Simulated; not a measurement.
Reactions of C3H8N2 (`CCC(=N)N`).

Program: an electronic-structure code. Geometries: PBE0-D4/def2-TZVP. ΔE: electronic, gas phase. CCSD(T)/CBS adds triple-zeta CCSD(T) − MP2 to the extrapolated MP2 energy (def2 sets, frozen cores). This one scheme is used for every species, atoms too. Open shells (•) are unrestricted, without spin–orbit coupling. Spin–orbit coupling would lower the free atoms: a little for C. Bonds to Ga are less sure, by a few kJ/mol each and by 10 to 20 or more in all where they break to atoms, as the def2 sets lack core-valence functions. Scalar relativity is left out up to krypton. Each species was taken in one conformer, which may not be the lowest.

(1) Order these by ΔE at CCSD(T)/CBS, lowest first. (Estimate.)
A. `CCC(=N)N` + SiH₄ → `CCC(=N)[SiH3]` + NH₃
B. `CCC(=N)N` + H₂ → `CC(=N)N` + CH₄
C. `CCC(=N)N` → `[CH2]` (triplet) + `CC(=N)N`
D. `CCC(=N)N` + `BB(C)O` → `BB(C)OC` + `CC(=N)N`
E. `CCC(=N)N` → 3 C• + 8 H• + 2 N•
F. `CCC(=N)N` + NH₃ → `N=C(N)N` + ethane
G. `CCC(=N)N` + BH₃ → `BCC(=N)N` + CH₄
H. `CCC(=N)N` + `N[SiH2][GaH2]` → `CN[SiH2][GaH2]` + `CC(=N)N`

Largest T1 diagnostic: 0.013, for `BCC(=N)N`.

Answers

(1) B (-64.9 kJ/mol), G (-54.6 kJ/mol), F (-2.6 kJ/mol), A (+9.8 kJ/mol), H (+41.1 kJ/mol), D (+53.3 kJ/mol), C (+438.2 kJ/mol), E (+5084.1 kJ/mol).

Wall times of runs on species here: PBE0-D4/def2-TZVP relaxation (16 runs), 0.15 to 86 s each. They ran on 2 to 4 threads of various AMD EPYC and Arm Neoverse processors (where recorded), plus one NVIDIA H100 GPU for one of the runs. Some shared hosts and GPUs; development build.
